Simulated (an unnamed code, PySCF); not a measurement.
System: trihydroxysilane, sum formula H4SiO3, net charge 0, singlet state. SMILES: O[SiH](O)O
Coordinates optimised at B3LYP-D3(BJ)/def2-TZVP (unnamed code):
```
Si
O 1 1.6348
H 2 0.9613 1 118.22
O 1 1.6377 2 109.18 3 45.11
H 4 0.9606 1 117.30 2 -147.25
O 1 1.6461 2 114.28 3 -72.19
H 6 0.9602 1 118.55 2 -64.93
H 1 1.4697 2 104.43 3 166.63
```

Wanted: vertical ionisation energy (to the doublet state of charge +1; each state is the SCF solution reached for its spin; for the doublet T1 is 0.075), in eV. Cores are frozen in the correlated levels unless marked. Open shells are spin-unrestricted. Spin-orbit coupling is left out. No relativistic terms. 

| level | program | vertical ionisation energy (eV) |
|---|---|---|
| HF/aug-cc-pV(D+d)Z | unnamed code | 10.92 |
| PBE0/def2-TZVPD | unnamed code | 11.42 |
| MP2/aug-cc-pV(D+d)Z | unnamed code | 12.53 |
| SCS-MP2/aug-cc-pV(D+d)Z | unnamed code | 12.42 |
| CCSD/aug-cc-pV(D+d)Z | unnamed code | 12.01 |
| CCSD(T)/aug-cc-pV(D+d)Z | unnamed code | 11.97 |

For comparison, minus the highest occupied orbital energy (PySCF): 13.08 eV at HF/def2-TZVPD, 10.69 eV at M06-2X/def2-TZVPD, 7.88 eV at r2SCAN/def2-TZVPD.
